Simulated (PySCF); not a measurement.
Someone meant to run PySCF with CCSD/STO-3G on C$_{4}$F$_{5}$ (SMILES F[C](F)C#CC(F)(F)F), doublet (typed; the unrestricted solution is spin-contaminated), geometry from GFN2-xTB.

Input for PySCF:
```python
from pyscf import gto, scf, cc

mol = gto.M(
    atom='''
F 
C  1 1.318708
F  2 1.318745 1 112.159184
C  2 1.353869 1 123.934404 3 179.835841
C  4 1.221062 3 152.428731 2 179.221494
C  5 1.453265 1 161.566386 2 178.283863
F  6 1.338347 5 111.489099 1 8.113031
F  6 1.341868 7 107.192359 5 -122.996480
F  6 1.343224 7 107.024554 8 -113.935107
''',
    basis='sto-3g',
    charge=0,
    spin=3,
    verbose=4,
)

mf = scf.UHF(mol)
mf.kernel()

mycc = cc.CCSD(mf)
mycc.kernel()
print('E(CCSD) = %.10f' % mycc.e_tot)
mf.analyze()
```

What the program printed (banner, timings and long lists left out):

```
PySCF version 2.14.0

[INPUT] verbose = 4
[INPUT] num. atoms = 9
[INPUT] num. electrons = 69
[INPUT] charge = 0
[INPUT] spin (= nelec alpha-beta = 2S) = 3
[INPUT] symmetry False subgroup None
[INPUT] Mole.unit = angstrom
[INPUT] Symbol           X                Y                Z      unit          X                Y                Z       unit  Magmom
[...]
nuclear repulsion = 427.923430213816
number of shells = 27
number of NR pGTOs = 135
number of NR cGTOs = 45
basis = sto-3g
ecp = {}

******** <class 'pyscf.scf.uhf.UHF'> ********
method = UHF
initial guess = minao
damping factor = 0
level_shift factor = 0
DIIS = <class 'pyscf.scf.diis.CDIIS'>
diis_start_cycle = 1
diis_space = 8
diis_damp = 0
SCF conv_tol = 1e-09
SCF conv_tol_grad = None
SCF max_cycles = 50
direct_scf = True
direct_scf_tol = 1e-13
number electrons alpha = 36  beta = 33
Set gradient conv threshold to 3.16228e-05
init E= -641.621700995348

cycle= 1 E= -639.158146516059  delta_E= 2.46  |g|= 0.643  |ddm|= 3.35
cycle= 2 E= -639.467322174084  delta_E= -0.309  |g|= 0.184  |ddm|= 1.11
cycle= 3 E= -639.495266418174  delta_E= -0.0279  |g|= 0.0622  |ddm|= 0.267
cycle= 4 E= -639.503394254117  delta_E= -0.00813  |g|= 0.0243  |ddm|= 0.207
cycle= 5 E= -639.504853182858  delta_E= -0.00146  |g|= 0.0116  |ddm|= 0.0787
cycle= 6 E= -639.505247531624  delta_E= -0.000394  |g|= 0.00495  |ddm|= 0.0449
cycle= 7 E= -639.505329846412  delta_E= -8.23e-05  |g|= 0.00187  |ddm|= 0.0231
cycle= 8 E= -639.505342167122  delta_E= -1.23e-05  |g|= 0.00078  |ddm|= 0.00881
cycle= 9 E= -639.505344285704  delta_E= -2.12e-06  |g|= 0.000304  |ddm|= 0.00391
cycle= 10 E= -639.505344552359  delta_E= -2.67e-07  |g|= 0.000131  |ddm|= 0.00136
cycle= 11 E= -639.505344591915  delta_E= -3.96e-08  |g|= 4.4e-05  |ddm|= 0.000547
cycle= 12 E= -639.505344595483  delta_E= -3.57e-09  |g|= 1.75e-05  |ddm|= 0.000144
cycle= 13 E= -639.505344596073  delta_E= -5.9e-10  |g|= 5.74e-06  |ddm|= 6.06e-05
Extra cycle  E= -639.505344596115  delta_E= -4.25e-11  |g|= 3.36e-06  |ddm|= 1.06e-05
converged SCF energy = -639.505344596115  <S^2> = 3.8860532  2S+1 = 4.0674578

******** <class 'pyscf.cc.uccsd.UCCSD'> ********
CC2 = 0
CCSD nocc = (np.int64(36), np.int64(33)), nmo = (45, 45)
max_cycle = 50
direct = 0
conv_tol = 1e-07
conv_tol_normt = 1e-06
diis_space = 6
diis_start_cycle = 0
diis_start_energy_diff = 1e+09
Init t2, MP2 energy = -0.228110663148291
Init E_corr(UCCSD) = -0.228110663158444
[...]
E(UCCSD) = -639.8105555512474  E_corr = -0.3052109551320381
E(CCSD) = -639.8105555512
Total Energy =                        -639.505344596115378
[...]
spin_pop of  1 C 2px       0.01349
spin_pop of  1 C 2py       0.61673
spin_pop of  1 C 2pz       0.00302
spin_pop of  2 F 1s        0.00000
spin_pop of  2 F 2s        0.00405
spin_pop of  2 F 2px      -0.00728
spin_pop of  2 F 2py       0.07263
spin_pop of  2 F 2pz       0.02038
spin_pop of  3 C 1s       -0.00002
spin_pop of  3 C 2s       -0.00474
spin_pop of  3 C 2px       0.62390
spin_pop of  3 C 2py      -0.32934
spin_pop of  3 C 2pz       0.26615
spin_pop of  4 C 1s       -0.00004
spin_pop of  4 C 2s        0.11232
spin_pop of  4 C 2px       0.65988
spin_pop of  4 C 2py       0.54355
spin_pop of  4 C 2pz       0.31933
spin_pop of  5 C 1s        0.00000
spin_pop of  5 C 2s       -0.03671
spin_pop of  5 C 2px      -0.03386
spin_pop of  5 C 2py      -0.01756
spin_pop of  5 C 2pz      -0.06083
spin_pop of  6 F 1s       -0.00000
spin_pop of  6 F 2s        0.00001
spin_pop of  6 F 2px       0.00289
spin_pop of  6 F 2py       0.00105
spin_pop of  6 F 2pz       0.04787
spin_pop of  7 F 1s       -0.00000
spin_pop of  7 F 2s       -0.00034
spin_pop of  7 F 2px       0.01667
spin_pop of  7 F 2py       0.01750
spin_pop of  7 F 2pz       0.00008
spin_pop of  8 F 1s       -0.00000
spin_pop of  8 F 2s       -0.00043
spin_pop of  8 F 2px       0.00901
spin_pop of  8 F 2py       0.01915
spin_pop of  8 F 2pz       0.00135
 ** Mulliken Spin Density (per atom)  **
spin density of  0 F =      0.08994
spin density of  1 C =      0.66344
spin density of  2 F =      0.08979
spin density of  3 C =      0.55595
spin density of  4 C =      1.63503
spin density of  5 C =     -0.14896
spin density of  6 F =      0.05182
spin density of  7 F =      0.03391
spin density of  8 F =      0.02908
 ** Mulliken pop alpha/beta on meta-lowdin orthogonal AOs **
 ** Mulliken pop       alpha | beta **
In total            36.00000 | 33.00000
 ** Mulliken atomic charges   ( Nelec_alpha | Nelec_beta ) **
charge of  0F =     -0.07337  (     4.58166      4.49172 )
charge of  1C =      0.19714  (     3.23315      2.56971 )
charge of  2F =     -0.07339  (     4.58159      4.49180 )
charge of  3C =     -0.02040  (     3.28817      2.73223 )
charge of  4C =     -0.05570  (     3.84536      2.21033 )
charge of  5C =      0.38084  (     2.73510      2.88406 )
charge of  6F =     -0.11984  (     4.58583      4.53401 )
charge of  7F =     -0.11794  (     4.57592      4.54201 )
charge of  8F =     -0.11735  (     4.57322      4.54413 )
Dipole moment(X, Y, Z, Debye): -0.36159,  0.00581,  0.54298
```

**Question.** Diagnose this run.

**Answer.** The spin was typed as 3, another state of the same parity. The run ends without an error, but with the wrong result: -639.81056 Eh against -640.04277 Eh for the correct input (145.7 kcal/mol). Signs: electrons (alpha, beta) 36, 33 in place of 35, 34; <S^2> 3.89 in place of 1.13. Mend: spin=1.
```diff
     charge=0,
-    spin=3,
+    spin=1,
 )
```
